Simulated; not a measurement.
Species: the nobelium ion No92+. Configuration: [Ne].

All-electron calculation, scalar-relativistic Kohn-Sham, PBEsol, spin-polarised, spherical densities, finite nucleus; Fermi nuclear charge, rms radius 5.9 fm (estimated from 0.836 A^(1/3) + 0.57 fm). Program: a radial shooting solver on a logarithmic mesh with Libxc functionals.

Energy parts (hartree):
total: -23097.2894
kinetic: 30878.5941
electron-nucleus: -54995.7906
Hartree: 1226.4374
exchange-correlation: -206.5302

Orbitals (lengths in bohr, moments of r in powers of bohr; r(max) is where P^2 peaks):
| orbital | occ. | eigenvalue (hartree) | <1/r> | r(max) |
|---|---|---|---|---|
| 1s | 2 | -5888.627 | 149.9 | 0.006632 |
| 2s | 2 | -1433.020 | 35.85 | 0.04059 |
| 2p | 6 | -1215.022 | 28.01 | 0.03576 |

The highest occupied level is 2p at -33062 eV. Summed over all electrons, <r^2> = 0.02155 bohr^2, which gives a Langevin (diamagnetic) susceptibility term of -0.0171 x 10^-6 cm^3/mol. The electron density at the nucleus is 1.569e+07 e/bohr^3 (large components only). For comparison, the ionisation energy in NIST's Atomic Spectra Database is 31700 eV (theoretical). In exact Kohn-Sham theory the highest level is minus the ionisation energy, but local and semilocal functionals leave it too shallow, through self-interaction and a potential that decays too fast; potentials with the right tail come closer. The density falls to 0.001 e/bohr^3 at r = 0.23 bohr.

Beside tabulated values, note that scalar-relativistic runs lack spin-orbit coupling.

The calculation behind this needed 0.09 s of wall time on one thread (processor not recorded).
